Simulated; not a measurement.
Reaction (substitution at a C–B bond): `CC(=N)BO` + H–F → `CC(=N)F` + `BO`

Gas-phase electronic energies from the program, PBE0-D4/def2-TZVP geometries. CCSD(T)/CBS is the MP2 limit (def2-TZVPP, def2-QZVPP) plus CCSD(T) − MP2 in def2-TZVPP, frozen cores. This one scheme is used for every species. DFT in def2-TZVPP. Each species was taken in one conformer, which may not be the lowest.

CCSD(T)/CBS gives +41.0 kJ/mol.

Another level gave +40.6 kJ/mol. Which?
A. r2SCAN-D4/def2-TZVPP
B. MP2/def2-TZVPP
C. B2PLYP/def2-TZVPP
D. HF/def2-TZVPP

B. MP2/def2-TZVPP 40.6, HF/def2-TZVPP 10.7, B2PLYP 24.7, r2SCAN-D4 19.1 kJ/mol.

Largest T1 diagnostic among the species: 0.014.

The D4 term adds +7.6 kJ/mol with B3LYP and +4.3 kJ/mol with PBE0; it sums over pairs of atoms, weighted by their polarisabilities, and B3LYP, whose exchange is more repulsive, gets the larger term. In def2-TZVPP, CCSD(T) changes the Hartree–Fock value by +25.2 kJ/mol (the triples alone add +2.1 kJ/mol) and MP2 changes it by +30.0 kJ/mol.

B3LYP here is the variant with VWN-RPA as its local correlation; programs differ in this.

CCSD(T)/CBS has its own doubt, a few kJ/mol and more with outer-core shells, so smaller differences from it don't rank the levels.

Wall times of runs on species here (2 to 11 atoms): PBE0-D4/def2-TZVPP single point (4 runs), 0.15 to 2.3 s each; CCSD(T)/def2-TZVPP single point (4 runs), 0.25 s to 1.9 min each. They ran on 2 to 4 threads of Arm Neoverse V1 (where recorded). Some hosts were shared with other jobs. The program was a development build.
